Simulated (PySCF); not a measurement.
Al(H)(Cl)2(OH2) (AlCl2H3O), SMILES O.[Cl][AlH][Cl] (of its parts, which are bonded in the computed structure), neutral, multiplicity 1. Atoms are numbered in the order given.

```xyz
7

Al    -0.7013    -0.0783     0.0000
H     -2.2517    -0.3282     0.0000
Cl     0.2369     0.5818     1.8048
Cl     0.2369     0.5818    -1.8048
O      0.2162    -1.8372     0.0000
H      0.7925    -1.8693     0.7815
H      0.7925    -1.8693    -0.7815
```

The structure is a stationary point at PBE0-D3(BJ)/def2-SVP.

Level of theory: PBE/def2-TZVP (PySCF).

| Item | Result |
|---|---|
| total energy | -1239.49871 hartree |
| point group | Cs |
| highest occupied level | -7.28 eV |
| lowest empty level | -1.42 eV |
| orbital gap | 5.86 eV |
| dipole moment | 4.09 D |
| quadrupole, principal values (traceless, Buckingham form, about the centre of nuclear charge) | -7.05, -5.73, 12.78 D·Å |
| mean static polarisability | 56.5 bohr³ (8.37 Å³) |
| polarisability, principal values | 51.9, 53.2, 64.4 bohr³ |
